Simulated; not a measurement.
`C[SiH](C)I` + SiH₄ → `C[SiH]([SiH3])I` + CH₄  (formal exchange of groups at the Si–C bond)

Isolated molecules relaxed with PBE0-D4/def2-TZVP; ΔE leaves out vibrations. CCSD(T)/CBS adds triple-zeta CCSD(T) − MP2 to the extrapolated MP2 energy (def2 sets, frozen cores). This one scheme is used for every species. DFT in def2-TZVPP. def2 core potentials past Kr. For I outer-core shells are correlated without core-valence functions, which leaves a few kJ/mol of doubt a bond.

CCSD(T)/CBS gives -2.4 kJ/mol.

Q: Another level gave -13.4 kJ/mol. Which?
A. PBE/def2-TZVPP
B. ωB97M-V/def2-TZVPP
C. ωB97X-V/def2-TZVPP
D. r2SCAN-D4/def2-TZVPP

A: A. PBE -13.4, r2SCAN-D4 -6.4, ωB97M-V 3.6, ωB97X-V -1.7 kJ/mol.

Largest T1 diagnostic among the species: 0.011.

In def2-TZVPP, CCSD(T) changes the Hartree–Fock value by −8.7 kJ/mol (the triples alone add −1.7 kJ/mol) and MP2 changes it by −4.4 kJ/mol. From PBE to PBE0 (25 % exact exchange), in def2-TZVPP and without D4, ΔE moves by +4.0 kJ/mol.

CCSD(T)/CBS has its own doubt, a few kJ/mol and more with outer-core shells, so smaller differences from it don't rank the levels.

Wall times of runs on species here (5 to 11 atoms): PBE0-D4/def2-TZVPP single point (4 runs), 0.25 to 4.5 s each; CCSD(T)/def2-TZVPP single point (4 runs), 0.55 s to 3.8 min each. They ran on 2 to 4 threads of Arm Neoverse V2 (where recorded). Some hosts were shared with other jobs. The program was a development build.
